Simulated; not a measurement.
Single points on ZrMeF3 (CH₃F₃Zr).

```yaml
crystal:
  periodic: [false, false, false]
  atoms:
    - {symbol: Zr, position_ang: [-0.001400, 0.002179, -1.051738]}
    - {symbol: C, position_ang: [0.001580, -0.002406, 1.147987]}
    - {symbol: H, position_ang: [-1.027126, 0.047877, 1.547457]}
    - {symbol: H, position_ang: [0.560863, 0.862529, 1.547273]}
    - {symbol: H, position_ang: [0.472379, -0.920042, 1.543746]}
    - {symbol: F, position_ang: [1.823752, -0.021261, -1.580659]}
    - {symbol: F, position_ang: [-0.893747, 1.596749, -1.573771]}
    - {symbol: F, position_ang: [-0.936311, -1.565635, -1.580307]}
basis:
  gaussian: {orbitals: def2-TZVPD, initial_orbitals: start.molden}
hamiltonian: {xc: r2scan, dispersion: d4}
scf: {omitted_lower_state_checks: [starts]}
output: {orbitals: {seedname: orbitals}}
```

The file start.molden holds the orbitals of an earlier run on this structure, at another level or in another basis.

```sh
$ dft run in.yaml --threads 4 --pin off --events-out ev --progress --plain --max-ram 3916MiB
```

Shortened log:

```
Functional definition: r2SCAN
1239 factors; their error is unknown
mean field evaluation 1: about -10525.0556 eV, gradient 7.9e0 eV
mean field evaluation 2: about -10525.1963 eV, gradient 1.5e-1 eV
mean field evaluation 4: about -10525.1848 eV, gradient 2.3e-4 eV
mean field -10525.18478711 eV, -386.7934066999 hartree, gradient 1.7e-5 eV, S^2 0.000000; 0 other end points of the search recorded, 0 dependent functions left out
reference -10525.18481016 eV, -386.7934075469 hartree; 24, 24 occupied and 200, 200 virtual orbitals, 1239 factors
Total energy: -10525.21767495 eV, -386.7946153058 hartree
Checks for a lower state left out: starts
```

Run time 3.6 s (4 threads of Arm Neoverse V2 on a shared host).

The first input with `hamiltonian: {xc: pbe0, dispersion: d4}` (abridged; 2.5 s):

```
Functional definition: PBE0
mean field -10518.84344226 eV, -386.5603665748 hartree, gradient 1.5e-5 eV, S^2 0.000000
Total energy: -10518.95829213 eV, -386.5645872297 hartree
Checks for a lower state left out: starts
```

As the first input, with `gaussian: {orbitals: def2-TZVP, initial_orbitals: start.molden}`, `hamiltonian: {xc: {text: "exchange = 0.50*pbe_x + 0.50*exact_x\ncorrelation = pbe_c"}}` (abridged; 1.9 s):

```
Functional definition: unnamed
mean field -10518.28530163 eV, -386.5398552849 hartree, gradient 1.4e-5 eV, S^2 0.000000
Total energy: -10518.28533835 eV, -386.5398566347 hartree
Checks for a lower state left out: starts
```

As the first input, with `gaussian: {orbitals: def2-TZVP, initial_orbitals: start.molden}`, `hamiltonian: {xc: {name: B3LYP}, dispersion: d4}` (abridged; 1.9 s):

```
Functional definition: B3LYP
mean field -10528.95493513 eV, -386.9319570839 hartree, gradient 9.0e-6 eV, S^2 0.000000
Total energy: -10529.17192956 eV, -386.9399314821 hartree
Checks for a lower state left out: starts
```

First input, but with `gaussian: {orbitals: def2-TZVP, initial_orbitals: start.molden}`, `hamiltonian: {xc: {text: "exchange = 0.90*pbe_x + 0.10*exact_x\ncorrelation = pbe_c"}}` (abridged; 1.6 s):

```
Functional definition: unnamed
mean field -10519.19514684 eV, -386.5732914798 hartree, gradient 8.9e-5 eV, S^2 0.000000
Total energy: -10519.19521854 eV, -386.5732941149 hartree
Checks for a lower state left out: starts
```

The first input with `gaussian: {orbitals: def2-TZVP, initial_orbitals: start.molden}`, `hamiltonian: {xc: {text: "exchange = 0.85*pbe_x + 0.15*exact_x\ncorrelation = pbe_c"}}` (abridged; 1.6 s):

```
Functional definition: unnamed
mean field -10519.03360184 eV, -386.5673548106 hartree, gradient 7.0e-5 eV, S^2 0.000000
Total energy: -10519.03366894 eV, -386.5673572764 hartree
Checks for a lower state left out: starts
```

The first input with `gaussian: {orbitals: def2-TZVP, initial_orbitals: start.molden}`, `hamiltonian: {xc: pbe}`, `correlation: {method: rpa}` and without the key `output` (abridged; 3.3 s):

```
Functional definition: PBE
mean field -10519.56205340 eV, -386.5867750473 hartree, gradient 3.4e-6 eV, S^2 0.000000
4 core orbitals not correlated: weight in the atoms' cores, before any rotation towards them, 1.000 or more for the frozen orbitals, at most 0.000 for the correlated occupied ones
Total energy: -10521.21469481 eV, -386.6475084987 hartree
Checks for a lower state left out: starts
```

Geometry: PBE0-D4/def2-SVP.

In the def2 sets Zr takes a core potential; there is no spin–orbit coupling. B3LYP takes the VWN-RPA correlation. Correlated methods freeze 4 core orbitals; core or outer-core shells of Zr are correlated, in sets that lack core-valence functions.
